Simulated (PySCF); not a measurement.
All of these have the formula C9H12. Level of theory: TDDFT PBE0/def2-SVPD, vertical, gas phase, core orbitals frozen in the response in PySCF 2.14.0, density-fitted response routines. Geometries: PBE0-D3(BJ)/def2-SVP; one conformer of each isolated species. Triplets are in the Tamm–Dancoff approximation.

A. `CCc1ccccc1C`
B. `C=CCC1=CCC=CC1`
C. `C=CC(C=C)(C=C)C=C`

Lowest singlet levels (six at most, fewer where fewer were computed) with oscillator strengths:

1. 5.31 eV (f 0.002); 5.92 eV (f 0.032); 6.56 eV (f 0.066); 6.74 eV (f 0.418); 6.77 eV (f 0.396); 6.88 eV (f 0.276); T1 3.98 eV
2. 5.95 eV (f 0.002 summed over 2 states); 6.39 eV (f 0.624 summed over 2 states); 6.41 eV (f 0.020); 6.49 eV (f 0.000); 6.92 eV (f 0.000); 6.94 eV (f 0.000); T1 4.16 eV
3. 5.46 eV (f 0.015); 6.06 eV (f 0.013); 6.21 eV (f 0.014); 6.32 eV (f 0.002); 6.63 eV (f 0.153); 6.71 eV (f 0.092); T1 4.10 eV

Question: Match each spectrum to its molecule.

Answer: 1 = A, 2 = C, 3 = B.
- A: S1 at 5.31 eV, HOMO→LUMO+1 (35%), HOMO-1→LUMO (28%), HOMO→LUMO (22%); Löwdin shares by element: HOMO carbon 72% or more (atoms not listed hold the other 28%); LUMO carbon 63% or more (atoms not listed hold the other 37%); HOMO -6.79 and LUMO -0.14 eV.
- B: S1 at 5.46 eV, HOMO→LUMO (96%); Löwdin shares by element: HOMO carbon 60% or more (atoms not listed hold the other 40%); LUMO carbon 62% or more (atoms not listed hold the other 38%); HOMO -6.55 and LUMO -0.10 eV.
- C: S1 at 5.95 eV, HOMO-1/HOMO→LUMO+1 (51%), HOMO-1/HOMO→LUMO (48%); Löwdin shares by element: HOMO (one of a set within 0.03 eV) carbon 84% or more (atoms not listed hold the other 16%); LUMO carbon 45% or more (atoms not listed hold the other 55%); HOMO -7.36 and LUMO -0.35 eV; point group S4, 3 of its 8 listed states under f = 0.0005.
A and B have S1 within 0.15 eV of each other; their strongest listed levels stand at 6.74 eV (f 0.418) and 6.63 eV (f 0.153).

A slash joins orbitals within 0.01 eV of each other, whose weights are summed (≥ marks a lower bound).

Run times: 3 timed runs behind this (TDDFT PBE0/def2-SVPD; inputs of 21 atoms) needed 4 to 7.5 min of wall time each, on one thread (processor not recorded).
